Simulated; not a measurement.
Q: Spin polarisation of the 7s1 shell in No+. Start: [Rn] 5f14 7s(up 0.5, down 0.5); electrons of 7s are moved from spin down to spin up, other shells keep equal spins. All-electron calculation, non-relativistic Kohn-Sham, BLYP, spin-polarised, spherical densities, point nucleus. Program: a radial shooting solver on a logarithmic mesh with Libxc functionals. Estimate the energy gained and the exchange splitting at a moment of 0.75 Bohr magnetons.

A: At moment 0.75 the spin-polarisation energy is -0.060 eV and the 7s exchange splitting 0.326 eV, that is 0.435 eV per Bohr magneton; E = -I m^2/4 would give I = 0.425 eV.

Of two timed runs behind this, the shorter took 0.31 s of wall time and the longer 0.34 s, on one thread (processor not recorded).
